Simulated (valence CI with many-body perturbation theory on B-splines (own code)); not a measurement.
Results of a calculation; reference values are marked as such.
## Hyperfine factors and g values of Cn97+

Level of theory: configuration interaction combined with many-body perturbation theory (CI+MBPT): five valence electrons over a frozen Dirac-Fock core [Ne], a basis of 9 s, 9 p, 8 d, 6 f, 3 g, 1 h functions for each j, with the one-electron correlation potential Σ1, the two-electron term Σ2, the three-electron term Σ3, Breit, model QED; selected CI, second order for the rest (own B-spline code, finite nucleus).

The last digits are not significant, and no measured levels were compared; by estimate large intervals hold to a few tenths of a per cent, small ones and those within an open d or f shell to about a per cent. Among the levels kept, up to 620 cm⁻¹ of a level comes from second order outside the variational space, and about a tenth of that is noise between levels of different J, which matters for small intervals. The start configuration was taken from a lighter ion of the sequence.

A/g_I is the dipole constant over the nuclear g factor μ/I (μ in nuclear magnetons, uniformly magnetised nucleus), B/Q the quadrupole constant per barn. Both hold the static response of the core; the bare values leave it out. Large factors of s and p1/2 electrons are usually good to 5 to 10 %; those of open d and f shells near neutrality can be off by tens of per cent, and small factors of p3/2, d and f electrons come from cancelling terms and can be off by a factor of two or in sign, in half-filled shells by more. B is blank for J = 1/2, where it vanishes, and for nearly pure S terms. Energies count from the lowest level.

Levels are named by their leading jj configuration (3d3/2^4 stands for four electrons in 3d with j = 3/2), which in mixed levels can hold well under half, so a name can repeat and another be missing. Letters in brackets count levels of one name in rising energy.

| Level | E (Ry) | g | A/g_I (MHz) | A/g_I bare | B/Q (MHz/b) | B/Q bare |
| --- | --- | --- | --- | --- | --- | --- |
| (3s^2 3p1/2^2 3p3/2) J=3/2 | 0.00 | 1.303 | 931000 | 920000 | 2160000 | 2140000 |
| (3s^2 3p1/2^2 3d3/2) J=3/2 | 29.11 | 0.763 | 503000 | 531000 | 403000 | 411000 |
| (3s^2 3p1/2^2 3d5/2) J=5/2 | 70.85 | 1.170 | 184000 | 193000 | 344000 | 345000 |
| (3s^2 3p1/2 3p3/2^2) J=3/2 | 217.50 | 1.437 | -4740000 | -4670000 | 53100 | 52500 |
| (3s^2 3p1/2 3p3/2^2) J=5/2 | 218.68 | 1.162 | 6620000 | 6530000 | -170 | -136 |
| (3s^2 3p1/2 3p3/2^2) J=1/2 | 220.74 | 0.612 | 2.93e+07 | 2.89e+07 |  |  |
| (3s 3p1/2^2 3p3/2^2) J=5/2 | 242.46 | 1.407 | 1.34e+07 | 1.32e+07 | 183000 | 181000 |
| (3s^2 3p1/2 3p3/2 3d3/2) J=3/2 [a] | 244.96 | 1.075 | -7110000 | -6980000 | -299000 | -294000 |
| (3s^2 3p1/2 3p3/2 3d3/2) J=5/2 [a] | 245.87 | 0.952 | 4960000 | 4910000 | -131000 | -125000 |
| (3s 3p1/2^2 3p3/2^2) J=1/2 | 245.95 | 1.232 | 4.81e+07 | 4.73e+07 |  |  |
| (3s^2 3p1/2 3p3/2 3d3/2) J=1/2 [a] | 246.65 | 0.869 | 1.79e+07 | 1.76e+07 |  |  |
| (3s^2 3p1/2 3p3/2 3d3/2) J=3/2 [b] | 246.78 | 0.931 | 4590000 | 4540000 | -979000 | -972000 |
| (3s^2 3p1/2 3p3/2 3d3/2) J=7/2 | 247.17 | 0.978 | 4810000 | 4760000 | 2550000 | 2530000 |
| (3s^2 3p1/2 3p3/2 3d3/2) J=5/2 [b] | 251.70 | 1.117 | -1190000 | -1150000 | 2270000 | 2250000 |
| (3s^2 3p1/2 3p3/2 3d3/2) J=1/2 [b] | 253.64 | 1.661 | 2.14e+07 | 2.10e+07 |  |  |
| (3s^2 3p1/2 3p3/2 3d3/2) J=3/2 [c] | 254.23 | 1.174 | -4520000 | -4430000 | 110000 | 106000 |
| (3s 3p1/2^2 3p3/2 3d3/2) J=5/2 [a] | 271.12 | 1.204 | 1.10e+07 | 1.09e+07 | 665000 | 657000 |
| (3s 3p1/2^2 3p3/2 3d3/2) J=3/2 [a] | 271.30 | 1.172 | 2620000 | 2590000 | 119000 | 112000 |
| (3s 3p1/2^2 3p3/2 3d3/2) J=1/2 [a] | 271.76 | 2.190 | 3.29e+07 | 3.23e+07 |  |  |
| (3s 3p1/2^2 3p3/2 3d3/2) J=7/2 | 272.54 | 1.176 | 1.01e+07 | 9990000 | 2530000 | 2520000 |
| (3s 3p1/2^2 3p3/2 3d3/2) J=3/2 [b] | 274.36 | 1.007 | 7140000 | 7040000 | -1020000 | -1010000 |
| (3s^2 3p1/2 3d3/2^2) J=5/2 | 274.50 | 0.791 | 701000 | 723000 | 738000 | 735000 |
| (3s 3p1/2^2 3p3/2 3d3/2) J=1/2 [b] | 275.99 | 0.531 | 1.43e+07 | 1.41e+07 |  |  |
| (3s 3p1/2^2 3p3/2 3d3/2) J=5/2 [b] | 277.97 | 0.855 | -304000 | -271000 | 880000 | 879000 |
| (3s^2 3p1/2 3d3/2^2) J=1/2 | 283.08 | 0.614 | 2.77e+07 | 2.73e+07 |  |  |
| (3s^2 3p1/2 3d3/2^2) J=3/2 | 283.98 | 0.802 | -4860000 | -4750000 | -195000 | -193000 |
| (3s^2 3p1/2 3p3/2 3d5/2) J=7/2 [a] | 285.96 | 1.284 | -2740000 | -2690000 | 2310000 | 2290000 |
| (3s^2 3p1/2 3p3/2 3d5/2) J=9/2 | 287.32 | 1.152 | 3680000 | 3640000 | 2490000 | 2470000 |
| (3s^2 3p1/2 3p3/2 3d5/2) J=3/2 [a] | 287.72 | 1.294 | -5520000 | -5420000 | -884000 | -875000 |
| (3s^2 3p1/2 3p3/2 3d5/2) J=5/2 [a] | 288.16 | 1.076 | 5580000 | 5510000 | -1550000 | -1530000 |
| (3s^2 3p1/2 3p3/2 3d5/2) J=5/2 [b] | 289.90 | 1.281 | -3130000 | -3080000 | -120000 | -117000 |
| (3s^2 3p1/2 3p3/2 3d5/2) J=7/2 [b] | 290.47 | 1.117 | 4530000 | 4470000 | -243000 | -238000 |
| (3s^2 3p1/2 3p3/2 3d5/2) J=3/2 [b] | 291.65 | 0.919 | 9460000 | 9340000 | 217000 | 216000 |
| (3s^2 3p1/2 3p3/2 3d5/2) J=1/2 | 291.87 | 1.212 | -9910000 | -9750000 |  |  |
| (3s 3p1/2^2 3d3/2^2) J=3/2 | 301.10 | 0.502 | -1.28e+07 | -1.25e+07 | 2810 | 3200 |
| (3s 3p1/2^2 3d3/2^2) J=5/2 | 302.44 | 1.011 | 1.37e+07 | 1.35e+07 | -480 | -659 |
| (3s 3p1/2^2 3d3/2^2) J=1/2 | 305.29 | 2.035 | 6.67e+07 | 6.56e+07 |  |  |
| (3s 3p1/2^2 3p3/2 3d5/2) J=9/2 | 310.79 | 1.302 | 7840000 | 7720000 | 2480000 | 2460000 |
| (3s 3p1/2^2 3p3/2 3d5/2) J=5/2 | 313.17 | 1.331 | 1.25e+07 | 1.23e+07 | -1220000 | -1210000 |
| (3s 3p1/2^2 3p3/2 3d5/2) J=7/2 [a] | 314.04 | 1.255 | 5300000 | 5230000 | 928000 | 922000 |

Run time: the calculation behind this needed 5.3 min (wall time) on one thread of Arm Neoverse N1. The host was shared, so the time is rough.
